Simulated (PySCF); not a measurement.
C4H6BFO. Atoms are numbered in the order given.

```xyz
13

C     -3.1704     0.7556     0.3896
C     -1.8306     0.2173     0.2207
C     -0.7059    -0.2339     0.0800
B      0.7121    -0.7473    -0.0971
F      0.9326    -2.0670    -0.1450
C      1.9837     0.1735    -0.2336
O      1.6665     1.5473    -0.1727
H     -3.1799     1.8533     0.2916
H     -3.8602     0.3362    -0.3614
H     -3.5691     0.4982     1.3850
H      2.6946    -0.1416     0.5649
H      2.4851    -0.1124    -1.1870
H      2.4831     2.0531    -0.2613
```
Charge 0, spin multiplicity 1.

Geometry: B3LYP-D3(BJ)/def2-SVP. The structure was generated by enumeration, and PubChem lists no compound with its InChIKey, so it may never have been made. Other conformers were not sampled.

Computed with PySCF with PBE/def2-TZVP.

ESP charges are fitted to the potential on shells at 1.4 to 2.0 van der Waals radii. Atomic charges (e):

| atom | Löwdin | Mulliken | meta-Löwdin | ESP fit | IAO |
|---|---|---|---|---|---|
| C1 | -0.28 | -0.46 | -0.35 | -0.64 | ? |
| C2 | -0.04 | -0.02 | 0.03 | 0.38 | 0.04 |
| C3 | 0.04 | 0.00 | -0.16 | -0.61 | ? |
| B4 | -0.66 | 0.22 | 0.38 | 0.75 | ? |
| F5 | 0.35 | -0.21 | -0.27 | -0.33 | -0.29 |
| C6 | -0.31 | -0.11 | -0.14 | -0.06 | -0.23 |
| O7 | 0.00 | -0.41 | -0.52 | -0.60 | -0.54 |
| H8 | 0.15 | 0.16 | 0.15 | 0.21 | ? |
| H9 | 0.15 | 0.16 | 0.15 | 0.20 | ? |
| H10 | 0.15 | 0.16 | 0.15 | 0.20 | ? |
| H11 | 0.15 | 0.11 | 0.11 | 0.04 | 0.14 |
| H12 | 0.15 | 0.11 | 0.11 | 0.04 | 0.14 |
| H13 | 0.17 | 0.29 | 0.34 | 0.41 | ? |

Question: Fill in the missing entries. (Estimate from the structure and the level; the computed values follow.)

Answer: 
- C1, IAO: -0.44
- C3, IAO: -0.19
- B4, IAO: 0.48
- H8, IAO: 0.18
- H9, IAO: 0.18
- H10, IAO: 0.18
- H13, IAO: 0.35

Computed Mayer and Wiberg (Löwdin basis) orders of the bonds:
```json
[
 {"bond": "C1–C2", "Mayer": "1.00", "Wiberg": "1.40"},
 {"bond": "C2–C3", "Mayer": "2.54", "Wiberg": "2.62"},
 {"bond": "C3–B4", "Mayer": "1.24", "Wiberg": "1.26"},
 {"bond": "B4–F5", "Mayer": "1.23", "Wiberg": "2.04"},
 {"bond": "B4–C6", "Mayer": "1.02", "Wiberg": "1.22"},
 {"bond": "C6–O7", "Mayer": "1.03", "Wiberg": "1.58"},
 {"bond": "C1–H8", "Mayer": "0.97", "Wiberg": "0.87"},
 {"bond": "C1–H9", "Mayer": "0.97", "Wiberg": "0.87"},
 {"bond": "C1–H10", "Mayer": "0.96", "Wiberg": "0.87"},
 {"bond": "C6–H11", "Mayer": "0.91", "Wiberg": "0.82"},
 {"bond": "C6–H12", "Mayer": "0.91", "Wiberg": "0.82"},
 {"bond": "O7–H13", "Mayer": "0.90", "Wiberg": "1.03"}
]
```
